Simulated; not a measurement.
Charge is removed step by step from the 2s down level of neutral mendelevium, starting from [He] 2s(up 1, down 1) 2p6 3s2 3p6 3d10 4s2 4p6 4d10 4f14 5s2 5p6 5d10 5f13 6s2 6p6 7s2. Calculated with a radial shooting solver on a logarithmic mesh with Libxc functionals: non-relativistic Kohn-Sham, LDA (Slater exchange, Perdew-Wang correlation), spin-polarised, spherical densities, point nucleus; open shells are filled with parallel spins first (spin-orbit coupling, left out, can overturn this in heavy ions); relativity is left out, which matters for an element this heavy.

| removed (e) | E - E(0) (eV) | eigenvalue (eV) | E minus straight line (eV) |
|---|---|---|---|
| 0 | 0.000 | -21537 | 0.000 |
| 0.125 | 2694.1 | -21568 | -13.466 |
| 0.25 | 5392.0 | -21599 | -23.090 |
| 0.375 | 8093.8 | -21630 | -28.869 |
| 0.5 | 10799.4 | -21660 | -30.801 |
| 0.625 | 13508.9 | -21691 | -28.881 |
| 0.75 | 16222.2 | -21722 | -23.109 |
| 0.875 | 18939.4 | -21753 | -13.482 |
| 1 | 21660 | -21784 | 0.000 |

Removing the whole electron costs 21660 eV by Delta-SCF, against 21537 eV from minus the eigenvalue at the starting occupation. Slater's transition state (half an electron removed) gives 21660 eV. Integrating minus the eigenvalue over the occupation (Janak's theorem) gives 21660 eV. The mean slope of the eigenvalue, de/dn, is 246 eV per electron.

Run times: 9 timed runs behind this needed 0.26 to 0.29 s of wall time each (median 0.27 s), on one thread (processor not recorded).
